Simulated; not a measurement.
Lr+, 102 electrons, occupied as [Rn] 5f14 6d1 7s1 (not the ground configuration).

All-electron calculation, Dirac Kohn-Sham, BLYP, spin-unpolarised, spherical densities, point nucleus; open shells fill j = l - 1/2 first. Program: a radial shooting solver on a logarithmic mesh with Libxc functionals.

Energy parts (Ry):
total: -75573.5703
kinetic: 100517.0247
electron-nucleus: -202516.7206
Hartree: 27619.8680
exchange-correlation: -1193.7424

Orbitals (lengths in bohr, moments of r in powers of bohr):
orbital  occ.  eigenvalue (Ry)      <r>
1s1/2       2        -11308.94  0.01138
2s1/2       2        -2209.504  0.04689
2p1/2       2        -2136.135  0.03730
2p3/2       4        -1632.828  0.04918
3s1/2       2        -577.1279   0.1231
3p1/2       2        -544.1738   0.1149
3p3/2       4        -424.7910   0.1361
3d3/2       4        -375.8116   0.1165
3d5/2       6        -353.5050   0.1225
4s1/2       2        -156.5648   0.2651
4p1/2       2        -141.3211   0.2619
4p3/2       4        -108.4830   0.3018
4d3/2       4        -85.29884   0.2947
4d5/2       6        -79.59632   0.3059
4f5/2       6        -49.04407   0.2873
4f7/2       8        -47.43235   0.2926
5s1/2       2        -36.97565   0.5349
5p1/2       2        -30.60385   0.5497
5p3/2       4        -21.86965   0.6329
5d3/2       4        -12.77168   0.6867
5d5/2       6        -11.49771   0.7146
5f5/2       6         -1.41227   0.9788
5f7/2       8         -1.21765    1.015
6s1/2       2         -5.64869    1.174
6p1/2       2         -3.72111    1.304
6p3/2       4         -2.37086    1.595
6d3/2       1         -0.56647    2.658
6d5/2       0         -0.50801    2.875
7s1/2       1         -0.80117    3.236

The highest occupied level is 6d3/2 at -7.707 eV. The density falls to 0.001 e/bohr^3 at r = 4.44 bohr.

The calculation behind this needed 0.33 s (wall time) on one thread (processor not recorded).
